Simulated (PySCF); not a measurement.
Isomers of C4H5Cl2F, one GFN2-xTB conformer each. Single-point energies are computed at PBE0/pcSseg-1 (PySCF, gas phase, no added dispersion term), electronic only.

```json
{"SMILES": "C/C(=C\\F)C(Cl)Cl", "GFN2-xTB relative energy (kcal/mol)": "0.0"}
{"SMILES": "F[C@@H]1C[C@H]1C(Cl)Cl", "GFN2-xTB relative energy (kcal/mol)": "0.5"}
```

Conformers: `[CH3:1]/[C:2](=[CH:3]\[F:4])[CH:5]([Cl:6])[Cl:7]` with C1–C2–C5–Cl6 -154°; `[F:1][C@@H:2]1[CH2:3][C@H:4]1[CH:5]([Cl:6])[Cl:7]` with C3–C4–C5–Cl6 -85°.

Question: What does PBE0/pcSseg-1 give for the same structures?

Answer: 
```tsv
SMILES	PBE0/pcSseg-1 E (Eh)	PBE0/pcSseg-1 (kcal/mol)	GFN2-xTB (kcal/mol)	point group
C/C(=C\F)C(Cl)Cl	-1174.99829	0.0	0.0	C1
F[C@@H]1C[C@H]1C(Cl)Cl	-1174.99045	4.9	0.5	C1
```

Both levels put the same isomer lowest. As drawn, the lower has a C=C bond outside aromatic rings, which the higher lacks; the higher has a three-membered ring, which the lower lacks.

Question: Which frontier levels, dipoles and rotational constants go with these structures?

Answer: 
```
                SMILES  HOMO (eV, PBE0/pcSseg-1)  LUMO (eV)  dipole (D)      A, B, C (MHz)
      C/C(=C\F)C(Cl)Cl                     -7.60      -0.71        1.56  2178, 1218, 944.2
F[C@@H]1C[C@H]1C(Cl)Cl                     -8.49      -0.11        2.22  2580, 1118, 823.7
```

Question: As an exercise, what shares would exp(−E/RT) give at 500 K from these electronic energies alone (no entropy, no degeneracies)?

Answer: RT = 0.994 kcal/mol: C/C(=C\F)C(Cl)Cl 99.3 %, F[C@@H]1C[C@H]1C(Cl)Cl 0.7 %.

Time and hardware: of two timed runs behind this (PBE0/pcSseg-1 NMR shielding; inputs of 12 atoms), the shorter needed 17 s of wall time and the longer 33 s, on one thread of Arm Neoverse N1 or Arm Neoverse V1. The hosts were shared with other jobs, which can slow a run.
